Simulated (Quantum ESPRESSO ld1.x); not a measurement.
All-electron atom: Pu LXIV in [Ar] 3d10 4s2 4p1. Method: scalar-relativistic Kohn-Sham, LDA (Slater exchange, Perdew-Wang correlation), spin-polarised, spherical densities, point nucleus; open shells are filled with parallel spins first; computed with ld1.x of Quantum ESPRESSO 7.5.

Normalised radial functions P(r) = r R(r), r in bohr:

r,3p down,3d up,4s down
0.001088,0.0267,0.0002,0.3819
0.001217,0.0319,0.0002,0.4078
0.001372,0.0386,0.0003,0.4365
0.001547,0.0467,0.0004,0.4660
0.001744,0.0564,0.0005,0.4961
0.001951,0.0673,0.0007,0.5242
0.0022,0.0813,0.0010,0.5540
0.002481,0.0981,0.0013,0.5829
0.002797,0.1182,0.0018,0.6100
0.003128,0.1406,0.0024,0.6329
0.003527,0.1690,0.0033,0.6538
0.003977,0.2029,0.0045,0.6696
0.004484,0.2431,0.0062,0.6789
0.005015,0.2871,0.0083,0.6801
0.005655,0.3422,0.0114,0.6715
0.006375,0.4066,0.0155,0.6507
0.007188,0.4812,0.0211,0.6155
0.008105,0.5668,0.0288,0.5637
0.009065,0.6574,0.0382,0.4986
0.01022,0.7659,0.0517,0.4092
0.01152,0.8858,0.0698,0.2986
0.01299,1.0160,0.0937,0.1666
0.01453,1.1445,0.1229,0.0253
0.01639,1.2858,0.1636,-0.1426
0.01848,1.4251,0.2163,-0.3224
0.02083,1.5543,0.2841,-0.5059
0.0233,1.6563,0.3638,-0.6710
0.02627,1.7335,0.4700,-0.8279
0.02962,1.7626,0.6013,-0.9478
0.0334,1.7270,0.7605,-1.0127
0.03735,1.6208,0.9362,-1.0073
0.04212,1.4150,1.1537,-0.9163
0.04749,1.1042,1.3993,-0.7275
0.05354,0.6862,1.6672,-0.4409
0.05989,0.2071,1.9284,-0.0972
0.06752,-0.3807,2.2062,0.3243
0.07613,-1.0095,2.4626,0.7548
0.08584,-1.6294,2.6744,1.1320
0.09678,-2.1816,2.8169,1.3862
0.1083,-2.5836,2.8675,1.4541
0.1221,-2.8455,2.8180,1.3006
0.1376,-2.9037,2.6557,0.9006
0.1552,-2.7566,2.3882,0.2873
0.1735,-2.4603,2.0635,-0.4048
0.1957,-2.0257,1.6676,-1.1603
0.2206,-1.5399,1.2624,-1.7972
0.2488,-1.0737,0.8879,-2.1990
0.2782,-0.7040,0.5934,-2.3050
0.3137,-0.4049,0.3521,-2.1380
0.3537,-0.2074,0.1881,-1.7561
0.3988,-0.0933,0.0892,-1.2771
0.4461,-0.0389,0.0394,-0.8459
0.5029,-0.0130,0.0142,-0.4771
0.5671,-0.0036,0.0043,-0.2322
0.6394,-0.0008,0.0011,-0.0961
0.7151,-0.0002,0.0002,-0.0359
0.8063,0.0000,0.0000,-0.0103
0.9091,0.0000,0.0000,-0.0024

3p down: eigenvalue -8417.2 eV, 1 radial node at r = 0.0626 bohr, <r> = 0.144 bohr, 90 % of the charge inside 0.215 bohr. 3d up: eigenvalue -7517.4 eV, 0 radial nodes, <r> = 0.131 bohr, 90 % of the charge inside 0.201 bohr. 4s down: eigenvalue -4714.2 eV, 3 radial nodes at r = 0.0148, 0.0616, 0.163 bohr, <r> = 0.277 bohr, 90 % of the charge inside 0.392 bohr.

The run behind this took 0.77 s (wall time) on one thread of Intel Xeon at 2.6 GHz. The host was shared with other jobs.
